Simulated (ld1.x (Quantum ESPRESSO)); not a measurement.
Rh: ultrasoft pseudisation with BLYP, scalar-relativistic reference atom.

The input file (ld1.x (Quantum ESPRESSO) 7.5):

```
&input
   title='Rh', zed=45., rel=1, dft='BLYP', iswitch=3,
   config='[Kr] 4d8 4f-2 5s1 5p0',
   nld=4, rlderiv=2.65, eminld=-6.0, emaxld=5.0, deld=0.02
 /
 &inputp
   pseudotype=3, tm=.true., lloc=-2, rcloc=2.05,
   nlcc=.false.,
   which_augfun='PSQ', rmatch_augfun=1.20,
   file_pseudopw='Rh.UPF', file_wfcaegen='ae.wfc', file_wfcncgen='nc.wfc', file_beta='beta', file_chi='chi', file_wfcusgen='us.wfc'
 /
7
5S  1  0   1.00   0.00  1.75  2.45  0.0
5S  1  0   0.00   0.40  1.75  2.45  0.0
4P  2  1   6.00   0.00  1.45  1.55  0.0
5P  3  1   0.00   0.00  1.45  1.55  0.0
4D  3  2   8.00   0.00  1.05  1.35  0.0
4D  3  2   0.00   2.70  1.05  1.35  0.0
4F  4  3  -2.00  -0.10  1.80  2.45  0.0
 &test
   configts(1)='4p6 4d8 5s1 5p0'
 /
```

Command:

```bash
ld1.x < Rh.in > Rh.out
```

The program printed (shortened: banner, matrices, multipoles, cross overlaps and the repeated all-electron block are left out):

```
Program LD1 v.7.5

     !!!!!!!!!!!!!!!!!!! WARNING !!!!!!!!!!!!!!!!!!!!!!!
     Message from routine ld1_readin:
     US requires at least two energies per channel 4F
     !!!!!!!!!!!!!!!!!!!!!!!!!!!!!!!!!!!!!!!!!!!!!!!!!!!
     --------------------------- All-electron run ----------------------------

     Rh
     scalar relativistic calculation

     atomic number is 45.00
     dft =BLYP   lsd =0 sic =0 latt =0  beta=0.20 tr2=1.0E-14
     Exchange-correlation= BLYP
                           (   1   3   1   3   0   0   0)
     mesh =1233 r(mesh) =  98.82371 a.u. xmin = -7.00 dx = 0.01250
     1 Ry =  13.60569312 eV, c = 137.03599908

     n l     nl                  e(Ry)          e(Ha)          e(eV)
     1 0     1S 1( 2.00)     -1693.6277      -846.8138    -23042.9783
     2 0     2S 1( 2.00)      -245.5326      -122.7663     -3340.6417
     2 1     2P 1( 6.00)      -220.0689      -110.0345     -2994.1901
     3 0     3S 1( 2.00)       -43.8509       -21.9255      -596.6225
     3 1     3P 1( 6.00)       -35.4821       -17.7411      -482.7589
     4 0     4S 1( 2.00)        -6.0565        -3.0283       -82.4035
     4 1     4P 1( 6.00)        -3.6971        -1.8485       -50.3014
     3 2     3D 1(10.00)       -22.0938       -11.0469      -300.6013
     4 2     4D 1( 8.00)        -0.4284        -0.2142        -5.8286
     5 0     5S 1( 1.00)        -0.3174        -0.1587        -4.3191
     5 1     5P 1( 0.00)        -0.0638        -0.0319        -0.8685

     final scf error:  7.5E-15 reached in  24 iterations

     Etot =   -9569.366142 Ry,   -4784.683071 Ha, -130197.859103 eV

     Ekin =    9911.104801 Ry,    4955.552401 Ha,  134847.450438 eV
     Encl =  -23096.923633 Ry,  -11548.461816 Ha, -314249.655033 eV
     Eh   =    3894.562329 Ry,    1947.281165 Ha,   52988.219897 eV
     Exc  =    -278.109639 Ry,    -139.054820 Ha,   -3783.874404 eV

     normalization and overlap integrals

     s(1S/1S) =  1.000000  <r> =   0.0326  <r2> =    0.0014  r(max) =   0.0211
     s(2S/2S) =  1.000000  <r> =   0.1419  <r2> =    0.0237  r(max) =   0.1201
     s(2P/2P) =  1.000000  <r> =   0.1237  <r2> =    0.0187  r(max) =   0.0959
     s(3S/3S) =  1.000000  <r> =   0.3908  <r2> =    0.1748  r(max) =   0.3520
     s(3P/3P) =  1.000000  <r> =   0.3906  <r2> =    0.1773  r(max) =   0.3433
     s(4S/4S) =  1.000000  <r> =   0.9794  <r2> =    1.0878  r(max) =   0.8766
     s(4P/4P) =  1.000000  <r> =   1.0811  <r2> =    1.3421  r(max) =   0.9449
     s(3D/3D) =  1.000000  <r> =   0.3704  <r2> =    0.1640  r(max) =   0.2918
     s(4D/4D) =  1.000000  <r> =   1.5981  <r2> =    3.2065  r(max) =   1.1398
     s(5S/5S) =  1.000000  <r> =   3.3060  <r2> =   12.7067  r(max) =   2.6336
     s(5P/5P) =  1.000000  <r> =   5.3495  <r2> =   34.8149  r(max) =   3.9288

     ------------------------ End of All-electron run ------------------------

     --------------------- Generating US pseudopotential ---------------------

      Generating local potential from pseudized AE potential:
      Matching radius rcloc =   2.0500
      Enforcing V''(0)=0 (lloc=-2)

      Local pseudo, rcloc= 2.051 Estimated cut-off energy=     7.76 Ry
      Wfc-us  5S rcutus= 2.443  Estimated cut-off energy=     7.24 Ry
      Wfc-us  5S rcutus= 2.443  Estimated cut-off energy=     8.26 Ry
      Wfc-us  4P rcutus= 1.558  Estimated cut-off energy=    34.51 Ry
      Wfc-us  5P rcutus= 1.558  Estimated cut-off energy=    60.89 Ry
      Wfc-us  4D rcutus= 1.341  Estimated cut-off energy=    62.69 Ry
      Wfc-us  4D rcutus= 1.341  Estimated cut-off energy=    73.95 Ry
      Wfc-us  4F rcutus= 2.443  Estimated cut-off energy=    23.21 Ry

     Q pseudized with Bessel functions
     Expected ecutrho=     352.0098 due to l1=  3   l2=  3

     ------------------- End of pseudopotential generation -------------------

     Computing logarithmic derivative in   2.65013
     Computing logarithmic derivative in   2.65013
     Computing the partial wave expansion
     R is outside the sphere for l=    0 j= 0.00
     R is outside the sphere for l=    0 j= 0.00
     R is outside the sphere for l=    1 j= 0.00
     R is outside the sphere for l=    1 j= 0.00
     R is outside the sphere for l=    2 j= 0.00
     R is outside the sphere for l=    2 j= 0.00
     R is outside the sphere for l=    3 j= 0.00

     ---------------------- Testing the pseudopotential ----------------------

     Rh
     scalar relativistic calculation

     atomic number is 45.00   valence charge is 15.00
     dft =BLYP   lsd =0 sic =0 latt =0  beta=0.20 tr2=1.0E-14
     mesh =1233 r(mesh) =  98.82371 xmin = -7.00 dx = 0.01250

     n l     nl             e AE (Ry)        e PS (Ry)    De AE-PS (Ry)
     2 1     4P   1( 6.00)       -3.69708       -3.69708       -0.00000
     3 2     4D   1( 8.00)       -0.42839       -0.42839        0.00000
     1 0     5S   1( 1.00)       -0.31745       -0.31745        0.00000
     3 1     5P   1( 0.00)       -0.06384       -0.06383       -0.00000

     eps = 9.1E-15  iter = 10

     Etot =   -9569.366142 Ry,   -4784.683071 Ha, -130197.859103 eV
     Etotps =  -161.657813 Ry,     -80.828907 Ha,   -2199.466595 eV

     Ekin =      74.955330 Ry,      37.477665 Ha,    1019.819212 eV
     Encl =    -304.703887 Ry,    -152.351943 Ha,   -4145.707576 eV
     Ehrt =     141.081297 Ry,      70.540649 Ha,    1919.508836 eV
     Ecxc =     -17.961346 Ry,      -8.980673 Ha,    -244.376563 eV
     Epseu=     -55.029207 Ry,     -27.514604 Ha,    -748.710504 eV

     ---------------------- End of pseudopotential test ----------------------
```

Generation and configuration tests took about 1.6 s on one core of a shared server CPU.

Transferability test of the new file with ld1.x, input:

```
&input
   title='Rh', zed=45., rel=1, dft='BLYP', iswitch=2,
   config='[Kr] 4d8 4f-2 5s1 5p0'
 /
 &test
   file_pseudo='Rh.UPF', nconf=8,
   configts(1)='4p6 4d8 5s1 5p0',
   configts(2)='4p6 4d8 5s0 5p0',
   configts(3)='4p6 4d7 5s0 5p0',
   configts(4)='4p6 4d6 5s0 5p0',
   configts(5)='4p6 4d7 5s1 5p1',
   configts(6)='4p6 4d8 5s0.5 5p0',
   configts(7)='4p6 4d8 5s0 5p1',
   configts(8)='4p6 4d8.5 5s0.5 5p0'
 /
```

```bash
ld1.x < Rh.test.in > Rh.test.out
```

Pseudopotential blocks of its output, shortened (energy terms left out; the distinct warnings before each block abridged to one line each):

```
     ---------------------- Testing the pseudopotential ----------------------

     n l     nl             e AE (Ry)        e PS (Ry)    De AE-PS (Ry)
     2 1     4P   1( 6.00)       -3.69708       -3.69708       -0.00000
     3 2     4D   1( 8.00)       -0.42839       -0.42839        0.00000
     1 0     5S   1( 1.00)       -0.31745       -0.31745        0.00000
     3 1     5P   1( 0.00)       -0.06384       -0.06383       -0.00000

     eps = 5.8E-15  iter = 12

     Etot =   -9569.366142 Ry,   -4784.683071 Ha, -130197.859103 eV
     Etotps =  -161.657813 Ry,     -80.828907 Ha,   -2199.466596 eV

     ---------------------- End of pseudopotential test ----------------------

          Warning: convergence not achieved
     ---------------------- Testing the pseudopotential ----------------------

     n l     nl             e AE (Ry)        e PS (Ry)    De AE-PS (Ry)
     2 1     4P   1( 6.00)       -4.26891       -4.28083        0.01192  !
     3 2     4D   1( 8.00)       -0.99439       -0.99254       -0.00185
     1 0     5S   1( 0.00)       -0.80413       -0.80247       -0.00166
     3 1     5P   1( 0.00)       -0.46723       -0.46848        0.00124

     eps = 6.1E-11  iter =201

     Etot =   -9568.811348 Ry,   -4784.405674 Ha, -130190.310751 eV
     Etotps =  -161.123966 Ry,     -80.561983 Ha,   -2192.203231 eV
     dEtot_ae =       0.554794 Ry
     dEtot_ps =       0.533848 Ry,   Delta E=       0.020946 Ry

     ---------------------- End of pseudopotential test ----------------------
```

The test run then stopped with an error in chargeps: “negative rho”.
